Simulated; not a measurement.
# Match the barriers

Saddle point of CH5FOSSi, singlet (CH₄OSSi ([O][C]([SiH3])[SH]) + HF → CH₄OSSi ([OH][C]([SiH3])[S]) + HF; bonds formed: H1–F7, O5–H6; bonds broken: H1–S2, H6–F7), PBE0-D4/def2-TZVP structure:

| atom | x (Å) | y (Å) | z (Å) |
| --- | --- | --- | --- |
| H1 | 1.3952 | 1.2898 | -1.3847 |
| S2 | 1.6753 | 0.0126 | -0.5977 |
| C3 | 0.0671 | 0.0444 | -0.0610 |
| Si4 | -0.5724 | -1.3180 | 1.1192 |
| O5 | -0.7565 | 0.9427 | -0.3994 |
| H6 | -0.2192 | 1.6929 | -1.1064 |
| F7 | 0.6120 | 2.2262 | -1.7637 |
| H8 | -0.9740 | -0.6466 | 2.3779 |
| H9 | 0.5152 | -2.2945 | 1.3498 |
| H10 | -1.7428 | -1.9496 | 0.4660 |

Basis: def2-TZVPP, with def2-QZVPP for the basis limit; cores frozen in the correlated methods. Extrapolation: Hartree–Fock as exp(−7.88 √X), correlation as X^−2.97. Four methods, as single points on the PBE0-D4 structures, gave these electronic barriers from the start structure: 6.81, 8.60, 12.62, 24.65 kcal/mol.

Task: The methods were, in alphabetical order, BLYP-D4, CCSD(T), HF, r2SCAN-D4. Which gave which? (A judgement: the text doesn't fix the answer.)

Result: Computed: r2SCAN-D4 6.81; BLYP-D4 8.60; CCSD(T) 12.62; HF 24.65 kcal/mol. For comparison, CCSD(T) at an estimated basis limit (MP2 extrapolated from triple and quadruple zeta, plus CCSD(T) − MP2 in triple zeta) gives 12.61 kcal/mol.

The T1 diagnostic stays at or below 0.019.

Labels in which every atom is bracketed show which atoms are joined, not bond orders.

For scale, one of the runs: CCSD(T)/def2-TZVPP, 247 basis functions, launched by `dft run in.yaml --threads 4 --pin off --events-out ev --progress --plain --max-ram 9574MiB`. Time: 3.1 min of wall clock on 4 CPU threads of an Arm Neoverse V1; the host was shared. Peak host memory: 5.1 GiB.
